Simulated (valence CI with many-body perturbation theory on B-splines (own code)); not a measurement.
## Ds⁶⁰⁺: fill in the table

Calculated by relativistic CI+MBPT: four valence electrons over a frozen Dirac-Fock core [Kr] 4d10, a basis of 7 s, 7 p, 7 d, 7 f, 4 g, 2 h functions for each j, with the one-electron correlation potential Σ1, the two-electron term Σ2, the three-electron term Σ3, Breit, model QED; selected CI, second order for the rest, scaled by the run's own slope (own B-spline code, finite nucleus).

The last digits are not significant, and no measured levels were compared; by estimate large intervals hold to a few tenths of a per cent, small ones and those within an open d or f shell to about a per cent. The list stops below the first excitations out of the core. The start configuration was taken from a lighter ion of the sequence.

```
                  Level  E (cm⁻¹)
          (4f5/2^4) J=4         0
          (4f5/2^4) J=2     57531
          (4f5/2^4) J=0         ?
(4f5/2^3 4f7/2) J=5 [a]    282630
(4f5/2^3 4f7/2) J=4 [a]    314570
(4f5/2^3 4f7/2) J=1 [a]    330170
(4f5/2^3 4f7/2) J=6 [a]         ?
    (4f5/2^3 4f7/2) J=7    342690
(4f5/2^3 4f7/2) J=3 [a]    345750
    (4f5/2^3 4f7/2) J=8         ?
(4f5/2^3 4f7/2) J=2 [a]         ?
(4f5/2^3 4f7/2) J=3 [b]    358210
(4f5/2^3 4f7/2) J=2 [b]         ?
(4f5/2^3 4f7/2) J=5 [b]    395140
(4f5/2^3 4f7/2) J=4 [b]    430200
(4f5/2^3 4f7/2) J=1 [b]         ?
(4f5/2^3 4f7/2) J=6 [b]    488120
(4f5/2^3 4f7/2) J=4 [c]    488530
(4f5/2^3 4f7/2) J=5 [c]    522530
(4f5/2^3 4f7/2) J=3 [c]    522680
```

Levels are named by their leading jj configuration (3d3/2^4 stands for four electrons in 3d with j = 3/2), which in mixed levels can hold well under half, so a name can repeat and another be missing. Letters in brackets count levels of one name in rising energy.

The levels stand in rising order. What does the calculation give for the missing energies?

(4f5/2^4) J=0 186980; (4f5/2^3 4f7/2) J=6 [a] 336230; (4f5/2^3 4f7/2) J=8 347030; (4f5/2^3 4f7/2) J=2 [a] 350020; (4f5/2^3 4f7/2) J=2 [b] 373560; (4f5/2^3 4f7/2) J=1 [b] 458580.

Cost: the calculation behind this took 2.1 min on one thread of Intel Xeon at 2.3 GHz. The host was shared, so the time is rough.
